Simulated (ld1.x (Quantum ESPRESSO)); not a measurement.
How hard is this radon TM potential?

- Element: radon
- Generator: ld1.x (Quantum ESPRESSO) 7.5
- Type: norm-conserving Troullier–Martins (Kleinman–Bylander form)
- Functional: LDA (PZ)
- Relativity: fully relativistic
- Frozen core: [Xe] 4f14
- Valence charge: 18
- Reference configuration: 5d10 6s2 6p6
- Partial waves: 6p (bound): rc 1.70 bohr; 5d (bound): rc 1.20 bohr; 6s (bound): rc 1.75 bohr
- Local potential: the s channel
- Core correction: Bessel-smoothed model core inside 1.20 bohr

Open shells are filled in proportion to 2j + 1 (rel_dist='average').

The pseudo-atom Hamiltonian at the reference potential is diagonalised in spherical Bessel functions j_l(qr) that vanish at 20 bohr, with q² up to the cutoff. All-electron valence levels (Ry): 6p1/2 -0.7775, 6p3/2 -0.5115, 5d3/2 -3.5809, 5d5/2 -3.2543, 6s -1.6170.

How do the lowest levels (Ry) of each channel move with the cutoff, and are there ghosts?

```json
{"cutoff (Ry)": "8", "p1/2 #1": "-0.7369", "p1/2 #2": "0.0231", "p3/2 #1": "-0.2067", "p3/2 #2": "0.0448", "d3/2 #1": "-0.2945", "d5/2 #1": "-0.3069", "s #1": "-1.4832", "f #1": "0.1157", "f #2": "0.2426", "Σ f·Δε (mRy)": "32398.4"}
{"cutoff (Ry)": "21", "p1/2 #1": "-0.7662", "p1/2 #2": "0.0218", "p3/2 #1": "-0.4043", "p3/2 #2": "0.0346", "d3/2 #1": "-1.9258", "d5/2 #1": "-1.9154", "s #1": "-1.5969", "f #1": "0.1157", "f #2": "0.2425", "Σ f·Δε (mRy)": "15146.0"}
{"cutoff (Ry)": "40", "p1/2 #1": "-0.7761", "p1/2 #2": "0.0216", "p3/2 #1": "-0.5088", "p3/2 #2": "0.0306", "d3/2 #1": "-3.4361", "d5/2 #1": "-3.1648", "s #1": "-1.6161", "f #1": "0.1157", "f #2": "0.2425", "Σ f·Δε (mRy)": "1132.1"}
{"cutoff (Ry)": "70", "p1/2 #1": "-0.7772", "p1/2 #2": "0.0215", "p3/2 #1": "-0.5109", "p3/2 #2": "0.0305", "d3/2 #1": "-3.5769", "d5/2 #1": "-3.2497", "s #1": "-1.6169", "f #1": "0.1157", "f #2": "0.2425", "Σ f·Δε (mRy)": "47.8"}
{"cutoff (Ry)": "110", "p1/2 #1": "-0.7775", "p1/2 #2": "0.0215", "p3/2 #1": "-0.5113", "p3/2 #2": "0.0305", "d3/2 #1": "-3.5802", "d5/2 #1": "-3.2540", "s #1": "-1.6170", "f #1": "0.1157", "f #2": "0.2425", "Σ f·Δε (mRy)": "5.8"}
{"cutoff (Ry)": "200", "p1/2 #1": "-0.7775", "p1/2 #2": "0.0215", "p3/2 #1": "-0.5115", "p3/2 #2": "0.0305", "d3/2 #1": "-3.5808", "d5/2 #1": "-3.2544", "s #1": "-1.6170", "f #1": "0.1157", "f #2": "0.2425", "Σ f·Δε (mRy)": "0.2"}
{"cutoff (Ry)": "400", "p1/2 #1": "-0.7775", "p1/2 #2": "0.0215", "p3/2 #1": "-0.5115", "p3/2 #2": "0.0305", "d3/2 #1": "-3.5808", "d5/2 #1": "-3.2545", "s #1": "-1.6170", "f #1": "0.1157", "f #2": "0.2425", "Σ f·Δε (mRy)": "0.0"}
```

Result: no extra level below or beside the all-electron valence levels (p1/2, p3/2, d3/2, d5/2, s, f tested); 10 mRy is reached at 110 Ry and 1 mRy at 160 Ry.

Timing: the calculation behind this took 1.7 s of wall time on one thread (processor not recorded).
